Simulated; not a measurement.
One change: `B[SiH](C)S` becomes `CN[SiH](C)S`.

PBE0-D4/def2-TZVP geometries, multiplicity 1. Each molecule was computed in one conformer, which needn't be the lowest.

```
                                        property  `B[SiH](C)S`
           HOMO–LUMO gap (B3LYP/def2-TZVPP) / eV          4.29
size of the dipole moment (B3LYP/def2-TZVPP) / D          1.58
  zero-point energy (PBE0-D4/def2-TZVP) / kJ/mol         196.8
              HOMO energy (PBE0/def2-TZVPP) / eV         -7.23
             HOMO–LUMO gap (PBE/def2-TZVPP) / eV          2.52
             LUMO energy (B3LYP/def2-TZVPP) / eV         -2.69
```

(1) What does the change do to each property? (Estimate.)

Answers

(1) The program gave:
```
                                        property  `CN[SiH](C)S`  shift
           HOMO–LUMO gap (B3LYP/def2-TZVPP) / eV           6.93   2.64
size of the dipole moment (B3LYP/def2-TZVPP) / D           1.65   0.07
  zero-point energy (PBE0-D4/def2-TZVP) / kJ/mol          289.2   92.4
              HOMO energy (PBE0/def2-TZVPP) / eV          -6.82   0.41
             HOMO–LUMO gap (PBE/def2-TZVPP) / eV           5.16   2.64
             LUMO energy (B3LYP/def2-TZVPP) / eV           0.32   3.01
```

With PBE0 the HOMO rises by 0.41 eV and the LUMO rises by 3.08 eV, so the gap widens by about 2.67 eV. PBE moves the HOMO by 0.54 eV and ωB97M-V by 0.31 eV. The zero-point energy changes by 92.4 kJ/mol with +9 modes. Dipoles are sizes alone; their direction can turn.

B3LYP here is the variant with VWN-RPA as its local correlation; programs differ in this.

Positive LUMOs are unbound, so they and the gaps depend on the basis.

Wall times of runs on species here (11 to 14 atoms): PBE0-D4/def2-TZVPP single point (2 runs), 4.3 to 8.5 s each; B97M-V/def2-TZVPP single point (2 runs), 13 to 23 s each; wB97M-V/def2-TZVPP single point (2 runs), 16 to 31 s each; PBE0-D4/def2-TZVP relaxation (2 runs), 41 s to 1.8 min each; PBE0-D4/def2-TZVP vibrational analysis (2 runs), 4.4 to 5.8 min each. They ran on 2 to 4 threads of Arm Neoverse N1 or Arm Neoverse V1. The hosts were shared, so the times are rough. The program was a development build.
